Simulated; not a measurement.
**Nudged elastic band run: Cl2GeH4O**

Input file:

```yaml
crystal:
  periodic: [false, false, false]
  atoms:
    - { symbol: Ge, position_ang: [-0.238397, 0.15266, -0.115813] }
    - { symbol: O, position_ang: [-0.229061, -0.339779, 1.588564] }
    - { symbol: H, position_ang: [-1.059908, -0.272195, 2.056928] }
    - { symbol: H, position_ang: [1.120809, -0.25357, -0.649654] }
    - { symbol: H, position_ang: [-0.594677, 1.629645, -0.226184] }
    - { symbol: Cl, position_ang: [-1.782663, -0.960802, -1.123245] }
    - { symbol: Cl, position_ang: [1.97029, -2.512995, 1.986316] }
    - { symbol: H, position_ang: [1.022106, -1.630562, 2.017689] }
basis:
  gaussian: { orbitals: def2-SVP }
hamiltonian:
  xc: { name: BHLYP }
neb:
  order_check: false
  images: 7
  f_tol: 0.05
  max_iterations: 60
  initial_path: linear
  final_atoms:
    - { symbol: Ge, position_ang: [0.50849179, -0.2374899, -0.40557522] }
    - { symbol: O, position_ang: [-0.68241474, -0.32131223, 2.51061919] }
    - { symbol: H, position_ang: [-1.409669, -0.80551374, 2.1219962] }
    - { symbol: H, position_ang: [1.08511283, -0.18450794, -1.8135544] }
    - { symbol: H, position_ang: [0.39916265, 1.09015623, 0.31104246] }
    - { symbol: Cl, position_ang: [-1.44130773, -1.14973855, -0.58995307] }
    - { symbol: Cl, position_ang: [1.77321091, -1.58801127, 0.70976683] }
    - { symbol: H, position_ang: [-0.0240877, -0.99118061, 2.69025901] }
```

Run as:

```bash
$ dft run input.yaml --threads 2 --pin off --max-ram 3072MiB --backend cpu --events-out ev --progress --plain --runs-dir out
```

Output, in part (warnings, iteration lines, the closing report on the highest movable image, with atoms numbered from 0):

```
NEB end point (image 0): max|allowed force component| = 1.734e-2 eV/Å (the criterion of neb.relax_end_points is 1.000e-2)
NEB end point (image 8): max|allowed force component| = 1.461e-3 eV/Å (the criterion of neb.relax_end_points is 1.000e-2)
NEB iter   1: max|band force component| = 1.711e1 eV/Å  barrier→ = 4.1384 eV  barrier← = 4.4681 eV  Δτ_max = 0.2000 Å  (241 SCF iters)
NEB iter   2: max|band force component| = 2.919e0 eV/Å  barrier→ = 1.7263 eV  barrier← = 2.0560 eV  Δτ_max = 0.2000 Å  (222 SCF iters)
NEB iter   3: max|band force component| = 6.718e0 eV/Å  barrier→ = 1.1389 eV  barrier← = 1.4686 eV  Δτ_max = 0.0990 Å  (212 SCF iters)
NEB iter   4: max|band force component| = 9.215e-1 eV/Å  barrier→ = 0.9987 eV  barrier← = 1.3284 eV  Δτ_max = 0.0644 Å  (207 SCF iters)
NEB iter   5: max|band force component| = 4.806e-1 eV/Å  barrier→ = 0.9889 eV  barrier← = 1.3186 eV  CI = image 4  Δτ_max = 0.1223 Å  (209 SCF iters)
NEB iter   6: max|band force component| = 4.419e-1 eV/Å  barrier→ = 0.9767 eV  barrier← = 1.3064 eV  CI = image 4  Δτ_max = 0.0674 Å  (208 SCF iters)
NEB iter   7: max|band force component| = 2.287e-1 eV/Å  barrier→ = 0.9624 eV  barrier← = 1.2922 eV  CI = image 4  Δτ_max = 0.1982 Å  (212 SCF iters)
NEB iter   8: max|band force component| = 3.759e-1 eV/Å  barrier→ = 0.9160 eV  barrier← = 1.2457 eV  CI = image 4  Δτ_max = 0.0998 Å  (207 SCF iters)
NEB iter   9: max|band force component| = 4.040e-1 eV/Å  barrier→ = 0.8783 eV  barrier← = 1.2080 eV  CI = image 4  Δτ_max = 0.1985 Å  (208 SCF iters)
NEB iter  10: max|band force component| = 4.311e-1 eV/Å  barrier→ = 0.7933 eV  barrier← = 1.1230 eV  CI = image 4  Δτ_max = 0.0997 Å  (201 SCF iters)
NEB iter  11: max|band force component| = 4.065e-1 eV/Å  barrier→ = 0.7467 eV  barrier← = 1.0764 eV  CI = image 4  Δτ_max = 0.0997 Å  (209 SCF iters)
NEB iter  12: max|band force component| = 3.717e-1 eV/Å  barrier→ = 0.7010 eV  barrier← = 1.0307 eV  CI = image 4  Δτ_max = 0.1984 Å  (208 SCF iters)
NEB iter  13: max|band force component| = 3.236e-1 eV/Å  barrier→ = 0.6208 eV  barrier← = 0.9505 eV  CI = image 4  Δτ_max = 0.1982 Å  (208 SCF iters)
NEB iter  14: max|band force component| = 4.995e-1 eV/Å  barrier→ = 0.5712 eV  barrier← = 0.9010 eV  CI = image 4  Δτ_max = 0.1014 Å  (208 SCF iters)
NEB iter  15: max|band force component| = 4.516e-1 eV/Å  barrier→ = 0.5648 eV  barrier← = 0.8945 eV  CI = image 4  Δτ_max = 0.0508 Å  (211 SCF iters)
NEB iter  16: max|band force component| = 3.078e-1 eV/Å  barrier→ = 0.5636 eV  barrier← = 0.8933 eV  CI = image 4  Δτ_max = 0.1018 Å  (219 SCF iters)
NEB iter  17: max|band force component| = 1.464e-1 eV/Å  barrier→ = 0.5626 eV  barrier← = 0.8923 eV  CI = image 4  Δτ_max = 0.0994 Å  (209 SCF iters)
NEB iter  18: max|band force component| = 1.440e-1 eV/Å  barrier→ = 0.5624 eV  barrier← = 0.8921 eV  CI = image 4  Δτ_max = 0.0285 Å  (212 SCF iters)
NEB iter  19: max|band force component| = 6.758e-2 eV/Å  barrier→ = 0.5621 eV  barrier← = 0.8918 eV  CI = image 4  Δτ_max = 0.0355 Å  (193 SCF iters)
NEB iter  20: max|band force component| = 1.246e-1 eV/Å  barrier→ = 0.5620 eV  barrier← = 0.8917 eV  CI = image 4  Δτ_max = 0.0069 Å  (196 SCF iters)
NEB iter  21: max|band force component| = 4.548e-2 eV/Å  barrier→ = 0.5619 eV  barrier← = 0.8916 eV  CI = image 4  Δτ_max = 0.0000 Å  (354 SCF iters)
Total energy: -83658.85711117 eV, -3074.4062928256 hartree
Atom 0 at     0.161654    -0.279195    -0.072380 Å, force     0.007335     0.001618    -0.003837 eV/Å
Atom 1 at    -0.648933    -0.608854     1.611145 Å, force     0.007153    -0.010473     0.021650 eV/Å
Atom 2 at    -1.346304    -1.266117     1.683929 Å, force    -0.005077     0.003826    -0.010178 eV/Å
Atom 3 at     0.883303    -1.487077    -0.612934 Å, force    -0.000048    -0.000100    -0.002250 eV/Å
Atom 4 at     0.650764     1.144337    -0.085311 Å, force    -0.001120    -0.000894    -0.004008 eV/Å
Atom 5 at    -1.729165    -0.276271    -1.167098 Å, force    -0.003729     0.000797    -0.001643 eV/Å
Atom 6 at     1.958347    -0.646911     2.019349 Å, force     0.000832     0.001244    -0.000171 eV/Å
Atom 7 at     0.278832    -0.767511     2.157901 Å, force    -0.005345     0.003982     0.000438 eV/Å
Dipole moment:    -0.564764    -0.188361    -0.167702 e Å
```

The forces met the threshold. The order of the stationary point at the top wasn't checked. The orbitals stay closed-shell, which can raise the energy where a bond breaks towards radicals; this wasn't checked here.

Final band (atoms are numbered from 1 in the order of the input):

```tsv
image	path coordinate (Å)	energy (eV)	Ge1–O2 (Å)	Cl7–H8 (Å)	Ge1–Cl7 (Å)
0	0.00	0.00	1.77	1.30	4.05
1	1.12	0.00	1.77	1.29	4.09
2	2.25	0.00	1.78	1.30	3.83
3	3.37	0.00	1.78	1.30	3.69
4	4.49	0.56	1.90	1.69	2.78
5	5.33	0.34	2.03	2.32	2.33
6	6.17	0.26	2.29	2.42	2.25
7	7.01	-0.13	2.82	2.47	2.18
8	7.86	-0.33	3.15	2.74	2.16
```

Run time: 7.7 min on 2 threads of Arm Neoverse V1 (shared host), peak memory 0.25 GiB.
